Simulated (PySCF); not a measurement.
Does the answer move with the share of exact exchange?

CH6GeOSi.
Geometry (PBE0-D3(BJ)/def2-SVP, Å), atoms numbered from 1 in this order:
```
atom  x, y, z in Å
O1     1.3793   -1.7632   -0.1845
C2     1.7493   -0.6160   -0.2185
Si3    0.4877    0.8489   -0.0642
Ge4   -1.6331   -0.1944    0.2022
H5     2.8445   -0.3865   -0.3445
H6     0.5897    1.6912   -1.2979
H7     0.8855    1.6997    1.1020
H8    -1.9308   -1.0719   -1.0237
H9    -1.6188   -1.0656    1.4683
H10   -2.7449    0.8627    0.3384
```

PySCF, pcSseg-2 basis, density fitting, gas phase, PBE0-D3(BJ)/def2-SVP geometry. One functional is left out:

```
functional  exact exchange (%)  HOMO energy (eV)  LUMO energy (eV)  dipole moment (D)
     B97-D                   0             -5.79             -2.78              1.872
      BLYP                   0             -5.69             -2.75              1.873
      BP86                   0             -5.87             -2.96              1.834
       LDA                   0             -5.88             -3.12              1.884
      OPBE                   0             -5.71             -2.78              1.716
       PBE                   0             -5.77             -2.89              1.802
     B3LYP                  20             -6.99             -1.97              2.041
     B97-2                  21             -6.93             -1.79              1.998
      PBE0                  25             -7.19             -1.71              2.004
 BHandHLYP                  50             -8.57             -0.47              2.261
```

Problem. Predict the row of mPW1PW91 (25 % exact exchange) by straight lines through the other rows, and check it.

Solution. 
```tsv
property	line	computed	computed − line	PBE0 (25 %), for comparison
HOMO energy (eV)	-7.19	-7.23	-0.04	-7.19
LUMO energy (eV)	-1.68	-1.72	-0.04	-1.71
dipole moment (D)	2.042	2.014	-0.028	2.004
```

Problem. Which of these properties follows the share of exact exchange most closely, and which least?

Solution. Most closely the HOMO energy, least the dipole moment; the correlations over the tabulated rows are HOMO energy -0.998, LUMO energy 0.991, dipole moment 0.943. The HOMO energy moves by -0.560 eV for every 10 %. Functionals with the same share still differ in their other parts: at 0 % BLYP and LDA differ by 0.19 eV in it.

Run times: 11 timed runs behind this (inputs of 10 atoms) needed 30 to 43 s of wall time each (median 36 s), on one thread of Arm Neoverse V2. For example: BHandHLYP/pcSseg-2 NMR shielding, 30 s; mPW1PW91/pcSseg-2 NMR shielding, 35 s; B3LYP/pcSseg-2 NMR shielding, 36 s; BP86/pcSseg-2 NMR shielding, 37 s; B97-D/pcSseg-2 NMR shielding, 39 s; BLYP/pcSseg-2 NMR shielding, 43 s. Each time covers all that its run computed. The hosts were shared, so the times are rough.
